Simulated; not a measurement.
Consider the hydrogenolysis of the Al–N bond: `[CH3][Al]([NH2])[CH]=O` + H₂ → `[CH3][AlH][CH]=O` + NH₃.

Program: an electronic-structure code. Geometries: PBE0-D4/def2-TZVP. ΔE: electronic, gas phase. CCSD(T)/CBS is the MP2 limit (def2-TZVPP, def2-QZVPP) plus CCSD(T) − MP2 in def2-TZVPP, frozen cores. This one scheme is used for every species. DFT in def2-TZVPP. B3LYP here is the variant with VWN-RPA as its local correlation; programs differ in this. Each species was taken in one conformer, which may not be the lowest.

`[CH3][Al]([NH2])[CH]=O`:

Z-matrix (Å, degrees):
```
C
Al 1 1.942
H 1 1.094 2 110.8
H 1 1.093 2 112.6 3 120.9
H 1 1.094 2 110.8 3 -117.9
N 2 1.769 1 123.2 3 -117.5
C 2 2.022 1 120.8 3 62.5
H 6 1.008 2 125.3 1 -0.1
H 6 1.008 2 124.9 1 179.9
O 7 1.213 2 118.9 1 0.8
H 7 1.123 2 123.9 1 -179.3
```

H₂:

```xyz
2

H    -0.146    0.308   -0.152
H     0.146   -0.308    0.152
```

`[CH3][AlH][CH]=O`:

Cartesian coordinates in Å:
```
C 0.022 -0.409 -1.456
Al -0.744 -0.027 0.286
C 0.545 0.569 1.742
O 1.709 0.729 1.441
H -0.109 -1.465 -1.718
H 1.090 -0.184 -1.479
H -0.471 0.168 -2.245
H -2.295 -0.150 0.623
H 0.252 0.767 2.806
```

NH₃:

```xyz
4

N    -0.018    0.115    0.257
H    -0.500    0.672   -0.438
H     0.943    0.025   -0.048
H    -0.426   -0.812    0.229
```

```tsv
level	ΔE (eV)
B3LYP-D4	0.88
r2SCAN	0.91
B3LYP	0.81
CCSD/CBS(def2)	0.83
```

Q: What does CCSD(T)/CBS give? (An estimate is asked.)

A: The calculation gave: +0.87 eV. The listed levels differ from it by 0.01, 0.04, -0.06, -0.04 eV.

Largest T1 diagnostic among the species: 0.014.

In def2-TZVPP, CCSD(T) changes the Hartree–Fock value by +0.17 eV (the triples alone add +0.04 eV) and MP2 changes it by +0.25 eV. The D4 term adds +0.06 eV with B3LYP and +0.04 eV with PBE0; it sums over pairs of atoms, weighted by their polarisabilities, and B3LYP, whose exchange is more repulsive, gets the larger term. From PBE to PBE0 (25 % exact exchange), in def2-TZVPP and without D4, ΔE moves by −0.04 eV.

CCSD(T)/CBS has its own doubt, a few kJ/mol and more with outer-core shells, so smaller differences from it don't rank the levels.

Wall times of runs on species here (2 to 11 atoms): PBE0-D4/def2-TZVPP single point (4 runs), 0.05 to 2.9 s each on 2 to 4 threads; B3LYP-D4/def2-TZVPP single point (4 runs), 0.1 to 4.5 s each on 2 to 4 threads; CCSD(T)/def2-QZVPP single point (2 runs), 0.15 to 10 s each on 2 threads; PBE0-D4/def2-TZVP relaxation (4 runs), 0.15 s to 1.7 min each on 2 to 4 threads; MP2/def2-QZVPP single point (2 runs), 20 s each on 2 to 4 threads; CCSD(T)/def2-TZVPP single point (4 runs), 0.1 s to 2.2 min each on 2 to 4 threads. They ran on AMD EPYC 7R13 or Arm Neoverse V1 (where recorded). Some hosts were shared, and the program was a development build.
